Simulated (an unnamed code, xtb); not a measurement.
One start relaxed at several levels (xtb for GFN2-xTB, else the unnamed code in def2-TZVP; the unnamed code runs restricted): C3H6Ge (intended: SMILES [GeH3][C]1=CC1), H9 moved onto Ge1.

```xyz
10

Ge    -0.1679     1.0392    -1.0075
C     -0.0766    -0.4205     0.2348
C     -0.7247    -1.3603     1.1308
C      0.6630    -1.3690     0.9497
H      0.4044     0.5868    -2.3750
H      0.6642     2.2288    -0.4648
H     -1.6451     1.4752    -1.1813
H     -1.6203    -1.7582     1.5947
H      1.2687     0.5247    -0.6832
H      1.2341    -0.9468     1.8018
```
Charge 0, spin multiplicity 1.

Bonds are judged by distance (1.2 times the sum of covalent radii, 1.32 for bridging hydrogen, 1.5 where pieces are held stiffly; atoms across a flat four-ring of two O, N, S or halogen bridges, and doubly bridged s-block atoms, are not joined).

```json
[
 {"level": "GFN2-xTB", "first stationary point": "minimum of the loosely bound pieces", "lowering from it (kcal/mol)": "0.0", "final structure": "complex of GeH4 + C3H2 (closest contact C···H 2.4 Å), germane and singlet cyclopropenylidene, [C]1C=C1.[GeH4]", "point group": "C1", "C–C bonds (Å)": "1.340 to 1.420", "C–H bonds (Å)": "1.064", "Ge–H bonds (Å)": "1.476 to 1.512", "lowest mode (cm⁻¹)": "40", "rough cost (core-s, shared machine)": "-"},
 {"level": "PBE", "first stationary point": "very flat minimum (lowest mode 5 cm⁻¹; its symmetry is not resolved)", "lowering from it (kcal/mol)": "0.0", "final structure": "separated GeH4 + C3H2 (closest contact C···H 3.4 Å), germane and singlet cyclopropenylidene, [C]1C=C1.[GeH4]", "point group": "C1", "C–C bonds (Å)": "1.331 to 1.424", "C–H bonds (Å)": "1.088", "Ge–H bonds (Å)": "1.542 to 1.554", "lowest mode (cm⁻¹)": "5", "rough cost (core-s, shared machine)": "400"},
 {"level": "PBE0", "first stationary point": "very flat minimum (lowest mode 5i cm⁻¹; its symmetry is not resolved)", "lowering from it (kcal/mol)": "0.0", "final structure": "separated GeH4 + C3H2 (closest contact C···H 3.4 Å), germane and singlet cyclopropenylidene, [C]1C=C1.[GeH4]", "point group": "C1", "C–C bonds (Å)": "1.320 to 1.410", "C–H bonds (Å)": "1.080", "Ge–H bonds (Å)": "1.532 to 1.544", "lowest mode (cm⁻¹)": "5i", "rough cost (core-s, shared machine)": "400"}
]
```

Distances between the pieces and their soft modes are only loosely converged.
GFN2-xTB: Another start of this set ends 85.6 kcal/mol lower at this level (bonds 1 C–C, 2 C–Ge, 6 C–H; C1).
PBE: Another start of this set ends 84.7 kcal/mol lower at this level (bonds 1 C–C, 2 C–Ge, 6 C–H; Cs).
PBE0: Another start of this set ends 82.6 kcal/mol lower at this level (bonds 1 C–C, 2 C–Ge, 6 C–H; Cs).
